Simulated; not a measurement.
Gas-phase electronic energies from the program, PBE0-D4/def2-TZVP geometries. CCSD(T)/CBS adds triple-zeta CCSD(T) − MP2 to the extrapolated MP2 energy (def2 sets, frozen cores). DFT in def2-TZVPP. B3LYP here is the variant with VWN-RPA as its local correlation; programs differ in this. For Se outer-core shells are correlated without core-valence functions, which leaves a few kJ/mol of doubt a bond. Scalar relativity is left out up to krypton. One conformer a species, not always the lowest.

`C#C[SeH]` + `CN[SiH2]F` → `C#CN(C)[SiH2]F` + H₂Se  (substitution at a C–Se bond)

`C#C[SeH]`:

Cartesian coordinates in Å:
```
C -0.160 -1.269 0.259
C 0.161 -0.164 -0.091
Se 0.762 1.449 -0.692
H -0.453 -2.243 0.574
H -0.310 2.227 -0.051
```

`CN[SiH2]F`:

Cartesian coordinates in Å:
```
C 0.480 1.318 0.131
N -0.294 0.260 -0.486
Si -0.424 -1.327 0.088
F 0.861 -2.250 -0.190
H 1.460 1.458 -0.338
H -0.057 2.270 0.098
H 0.650 1.077 1.183
H -0.565 0.454 -1.437
H -1.555 -1.975 -0.612
H -0.556 -1.284 1.563
```

`C#CN(C)[SiH2]F`:

```xyz
12

C     1.698    1.874   -0.202
C     0.866    1.008   -0.146
N    -0.068    0.047   -0.095
C    -0.332   -0.671   -1.341
Si   -0.728   -0.440    1.420
F     0.132   -1.593    2.115
H     2.434    2.640   -0.242
H    -0.612    0.033   -2.128
H     0.547   -1.234   -1.666
H    -1.157   -1.367   -1.185
H    -0.721    0.725    2.324
H    -2.059   -1.021    1.144
```

H₂Se:

Cartesian coordinates in Å:
```
Se 0.259 -0.492 -0.399
H 0.105 -0.319 1.050
H -0.364 0.811 -0.651
```

(1) Is it downhill or uphill in electronic energy at CCSD(T)/CBS, and by how much? (Estimate.)

(2) What do these levels give: PBE-D4, B3LYP-D4, ωB97X-V, MP2/def2-TZVPP, MP2/CBS(def2), CCSD/CBS(def2)? (Best estimate.)

Largest T1 diagnostic among the species: 0.012.

## Answers

(1) The calculation gave: Uphill: ΔE = +7.5 kJ/mol.

(2) The program gave: PBE-D4 0.0, B3LYP-D4 -1.1, ωB97X-V 1.6, MP2/def2-TZVPP 9.7, MP2/CBS(def2) 9.6, CCSD/CBS(def2) 7.1 kJ/mol.

The D4 term adds −4.8 kJ/mol with B3LYP and −3.0 kJ/mol with PBE0; it sums over pairs of atoms, weighted by their polarisabilities, and B3LYP, whose exchange is more repulsive, gets the larger term. In def2-TZVPP, CCSD(T) changes the Hartree–Fock value by +6.1 kJ/mol (the triples alone add +0.4 kJ/mol) and MP2 changes it by +8.2 kJ/mol.

Wall times of runs on species here (3 to 12 atoms): PBE-D4/def2-TZVPP single point (4 runs), 0.8 to 3.2 s each on 2 to 4 threads; PBE0-D4/def2-TZVPP single point (4 runs), 0.56 to 3.5 s each on 2 to 4 threads; B3LYP-D4/def2-TZVPP single point (4 runs), 0.81 to 7 s each on 2 to 4 threads; CCSD(T)/def2-TZVPP single point (4 runs), 1.4 s to 4.9 min each on 2 to 4 threads, plus one NVIDIA H100 GPU for one of the runs; PBE0-D4/def2-TZVP relaxation (4 runs), 3.7 to 42 s each on 2 to 4 threads; PBE0-D4/def2-TZVP vibrational analysis (3 runs), 4.5 s to 3.2 min each on 2 threads. They ran on various AMD EPYC and Arm Neoverse processors. The hosts and some GPUs were shared, and the program was a development build.
